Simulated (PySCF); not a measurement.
**Finite-field polarisability of Si⁻ (silicon, charge -1)**

[Ne] 3s2 3p3, high-spin 4S determinant. Computed with PySCF 2.14 in aug-cc-pVDZ-DK (5s4p2d, 27 functions), with scalar relativity by spin-free X2C-1e. Frozen: [Ne]. Energy changes in a uniform field (μhartree):

```
axis  F (au)        HF       MP2      CCSD   CCSD(T)
   x  0.0015  -101.392   -99.241  -101.163  -102.059
   x   0.003  -406.161  -397.375  -405.124  -408.689
```

**Question.** Derive α along x at CCSD(T) from the two fields.

**Answer.** With ΔE = −αF²/2 − γF⁴/24, α = −(16 ΔE(F) − ΔE(2F))/(6F²) = 90.69 bohr³.

**Question.** And the mean polarisability at each level?

**Answer.** HF 90.08, MP2 88.18, CCSD 89.89, CCSD(T) 90.69 bohr³.

The polarisability of an anion needs two sets of diffuse s and p functions; this basis lacks them, so these values show the method and not the converged property.

A double-zeta set is small for polarisabilities.
